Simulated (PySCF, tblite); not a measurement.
Compound: C₆H₁₄P (charge +1).
Bonds: C1–C2, C2–C3, C3–C4, C4–P5, P5–C6, C6–C7, C1–C7. Hydrogens: H8, H9 on C1; H10, H11 on C2; H12, H13 on C3; H14, H15 on C4; H16, H17 on P5; H18, H19 on C6; H20, H21 on C7.

The geometry is computed with GFN2-xTB (gas phase).

(1) List the bond lengths, angles and torsions at this level.

## Answers

(1) 
```json
{"bond": "C1–C2", "length (Å)": "1.537", "order": "single"}
{"bond": "C3–C4, C6–C7", "length (Å)": "1.534", "order": "single"}
{"bond": "C4–P5, P5–C6", "length (Å)": "1.813", "order": "single"}
{"bond": "C1–C7, C2–C3", "length (Å)": "1.528", "order": "single"}
{"bond": "C1–H8 and 3 like bonds", "length (Å)": "1.092", "order": "single"}
{"bond": "C3–H12 and 3 like bonds", "length (Å)": "1.091", "order": "single"}
{"bond": "C4–H14 and 3 like bonds", "length (Å)": "1.096", "order": "single"}
{"bond": "P5–H16, P5–H17", "length (Å)": "1.377", "order": "single"}
```

Bonds in one row agree within 0.01 Å and their mean is given. Orders are formal, as drawn. A selection of angles:
```json
{"angle": "C2–C1–C7", "degrees": "115.2"}
{"angle": "C2–C1–H8", "degrees": "109.5"}
{"angle": "C7–C1–H8", "degrees": "107.5"}
{"angle": "C7–C1–H9", "degrees": "108.8"}
{"angle": "H8–C1–H9", "degrees": "106.2"}
{"angle": "C1–C2–C3", "degrees": "112.5"}
{"angle": "C1–C2–H10", "degrees": "110.7"}
{"angle": "H10–C2–H11", "degrees": "106.8"}
{"angle": "C2–C3–C4", "degrees": "113.4"}
{"angle": "C2–C3–H12", "degrees": "109.4"}
{"angle": "C4–C3–H12", "degrees": "107.4"}
{"angle": "C4–C3–H13", "degrees": "110.1"}
{"angle": "H12–C3–H13", "degrees": "107.1"}
{"angle": "C3–C4–P5", "degrees": "115.0"}
{"angle": "C3–C4–H14", "degrees": "109.9"}
{"angle": "P5–C4–H14", "degrees": "105.2"}
{"angle": "P5–C4–H15", "degrees": "108.1"}
{"angle": "H14–C4–H15", "degrees": "107.8"}
{"angle": "C4–P5–C6", "degrees": "113.0"}
{"angle": "C4–P5–H16", "degrees": "112.7"}
{"angle": "C4–P5–H17", "degrees": "106.8"}
{"angle": "C6–P5–H16", "degrees": "112.3"}
{"angle": "H16–P5–H17", "degrees": "103.9"}
{"angle": "P5–C6–C7", "degrees": "113.2"}
{"angle": "P5–C6–H18", "degrees": "108.7"}
{"angle": "C7–C6–H18", "degrees": "110.8"}
{"angle": "C1–C7–H21", "degrees": "108.1"}
```

Dihedral angles: C7–C1–C2–C3 -108° (anticlinal); C1–C2–C3–C4 74° (synclinal); C2–C3–C4–P5 -49° (synclinal); C3–C4–P5–C6 65° (synclinal); C4–P5–C6–C7 -77° (synclinal); P5–C6–C7–C1 27° (synperiplanar); C2–C1–C7–C6 56° (synclinal). The mirror-image conformer, all signs reversed, is as good.

P5 (phosphonium phosphorus) is distorted tetrahedral (angles from 103.9° to 113.0°). The 7-membered ring C1–C2–C3–C4–P5–C6–C7 has internal angles of 112.5° to 115.2°; it is puckered, 0.35 Å rms from its mean plane, widest ring torsion 108°. Of the pairs four or more bonds apart, P5···H9 is among the closest relative to their van der Waals radii: 2.67 Å, 89 % of the sum of Bondi's values.

Point group: C1 (no symmetry element, even within 0.4 Å). Its GFN2-xTB frequencies are all real (lowest 121 cm⁻¹). 2 starts were optimised and ended at 0.00 and 0.89 kcal/mol (GFN2-xTB); the lowest of these is shown.

One of the runs behind this, the PBE0/pcSseg-1 NMR shielding run (21 atoms in its input), took 84 s (wall time) on one thread (processor not recorded).
